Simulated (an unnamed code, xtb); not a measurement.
## Relative energy of two structures of C2H6AlClO

We compare X, a singlet given by its coordinates, with Y, `[CH3][Al]([Cl])[CH2]O`, a singlet. Both are isolated molecules in the gas phase, relaxed with B3LYP-D3(BJ)/def2-SVP; the shapes shown needn't be the lowest conformers.

X (Å):

```yaml
atoms:
  - { symbol: C, position_ang: [-1.9311, 1.5201, -0.1631] }
  - { symbol: C, position_ang: [-1.2264, -1.7255, 0.6222] }
  - { symbol: Al, position_ang: [-1.0861, -0.1776, -0.5858] }
  - { symbol: Cl, position_ang: [-2.8489, -2.1578, -0.2162] }
  - { symbol: O, position_ang: [-0.1933, -0.3003, -2.0376] }
  - { symbol: H, position_ang: [-1.2356, 2.1834, 0.3804] }
  - { symbol: H, position_ang: [-2.2380, 2.0505, -1.0790] }
  - { symbol: H, position_ang: [-2.8219, 1.3857, 0.4719] }
  - { symbol: H, position_ang: [0.2707, -1.0684, -2.3796] }
  - { symbol: H, position_ang: [-1.4691, -1.5810, 1.6831] }
  - { symbol: H, position_ang: [-0.5836, -2.6075, 0.5038] }
```

Close contacts (Å): C1–Al3 1.94, C2–Al3 1.97, C2–Cl4 1.88, Al3–Cl4 2.68, Al3–O5 1.71, C1–H6 1.10, C1–H7 1.10, C1–H8 1.10, C2–H10 1.10, C2–H11 1.10, O5–H9 0.96.

Y (Å):

```xyz
11

C    -2.4643    1.5038    1.9649
C    -0.7343   -0.8641    0.1398
Al   -1.0568    0.1659    1.7980
Cl    0.2232   -0.2041    3.4542
O    -1.8328   -0.7559   -0.7781
H    -2.9393    1.4827    2.9592
H    -3.2470    1.3654    1.2014
H    -2.0454    2.5178    1.8335
H    -0.6640   -1.9324    0.4150
H     0.2402   -0.6468   -0.3467
H    -1.8365    0.1410   -1.1348
```

**Question.** Estimate which is lower in electronic energy at CCSD(T)/def2-SVP + ΔMP2/def2-TZVPP, and by roughly how much.

**Answer.** The CCSD(T)/def2-SVP + ΔMP2/def2-TZVPP calculation puts structure X lower, by 27.5 kJ/mol.

How the difference moves with the method:

```tsv
level	geometry	E(Y) − E(X) (kJ/mol)	departure from the last row (kJ/mol)	job, with rough time for the two
B3LYP-D3(BJ)/def2-SVP	B3LYP-D3(BJ)/def2-SVP	+10.8	−16.7	optimisation, 6 min
HF/def2-SVP	B3LYP-D3(BJ)/def2-SVP	+0.1	−27.3	part of the CCSD(T) run
MP2/def2-SVP	B3LYP-D3(BJ)/def2-SVP	+14.7	−12.8	part of the CCSD(T) run
CCSD(T)/def2-SVP	B3LYP-D3(BJ)/def2-SVP	+12.1	−15.4	single point
CCSD(T)/def2-SVP + ΔMP2/def2-TZVPP	B3LYP-D3(BJ)/def2-SVP	+27.5		single point, 92 s
```

HF/def2-SVP finds them nearly level. The largest departure from CCSD(T)/def2-SVP + ΔMP2/def2-TZVPP is that of HF/def2-SVP, 27.3 kJ/mol. Levels run at GFN2-xTB geometries aren't shown. The last row adds to CCSD(T) the change of the MP2 difference between the two basis sets, here +15.4 kJ/mol, a large step that makes the value less sure.

With harmonic frequencies from B3LYP-D3(BJ)/def2-SVP (ideal gas, rigid rotor, one conformer each, 298.15 K, 1 atm): on the last row, ΔE + ΔZPE = +31.0 kJ/mol. A mode under 50 cm⁻¹ makes harmonic enthalpies and free energies unreliable, so none is given.

The correlated steps freeze 13 core orbitals. Programs: unnamed code; the last row on 2 threads of Intel(R) Xeon(R) Processor @ 2.50GHz (Skylake/Cascade Lake) on a shared host.

Run times: the machines were shared with other jobs. The unnamed code was a development build.
